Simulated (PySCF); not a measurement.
# Structure from NMR data

An unknown has the formula C₇H₉N₃. Its calculated NMR data are:

¹H NMR (400 MHz, computed): δ 7.25 (m, 1H), 7.08 (s, 1H), 7.05 (m, 1H), 5.40 (m, 1H), 1.58 (m, 1H), 1.24 (m, 2H), 0.78 (m, 2H).

¹³C{¹H} NMR (computed): δ 147.8, 131.9, 130.4, 110.8, 15.7, 8.1.

Gas phase, averaged over atoms made equivalent by symmetry, fast rotation or ring inversion, a single conformation, relativity neglected. Structure optimised with GFN2-xTB; PBE0/pcSseg-1 with gauge-including orbitals; PySCF 2.14.

Referencing at the same level of theory: ¹H (σref 31.72) and ¹³C (σref 186.93) vs TMS.

**Question.** Which of these isomers gave the spectra?
A. Cc1cnc(C2CC2)nn1
B. C=Cn1ncc(C2CC2)n1
C. C=Cn1nncc1C1CC1
D. C#CCn1nnc(C)c1C
E. C=C(C)c1ncnc(C)n1

**Answer.** C. 

- The formula gives 5 degrees of unsaturation (2 rings in the answer).
- 6 carbon signals for 7 carbons: some carbons are equivalent by symmetry or fast rotation.
- Carbon types of the structure: 1 × C, 3 × CH, 3 × CH2, which accounts for all hydrogens.
- δC 147.8: substituted aromatic carbon next to a ring nitrogen.
- δC 131.9: alkene CH; as expected for a trigonal carbon in a double bond.
- δC 130.4: aromatic CH next to a ring nitrogen.
- δC 110.8: terminal =CH2 carbon; as expected for a trigonal carbon in a double bond.
- δH 1.58, 1.24, 0.78: hydrogen on a three-membered-ring carbon; cyclopropane-type protons are shielded by the ring.

The others: C=C(C)c1ncnc(C)n1 would give 7 carbon signals, not 6; Cc1cnc(C2CC2)nn1 would give 5 signals for carbon-bound and other non-exchanging H, not 7; C#CCn1nnc(C)c1C would give 7 carbon signals, not 6; C=Cn1ncc(C2CC2)n1 has carbons computed at 159.6, 139.3, 132.8, 107.8, 12.7, 11.1.

Shifts are as computed. Against solution values, carbons near 30 ppm lie about +3 ppm off and those near 130 ppm about +5 ppm. Of 1211 compounds with measured shifts, 218 miss one by over three times the rms of a fit or turn the order of signals round; such compounds aren't used in these exercises. No couplings were computed; multiplicities are counted from neighbouring protons, with m where these are inequivalent, close in shift, in a saturated or five-membered ring or joined by F or P, and br s for small geminal =CH2 splittings.

Run times: 5 timed runs behind this (PBE0/pcSseg-1 NMR shielding; inputs of 19 atoms) needed 27 s to 2 min of wall time each (median 39 s), on one thread of Arm Neoverse V1 (where recorded). Some hosts were shared, so the times are rough.
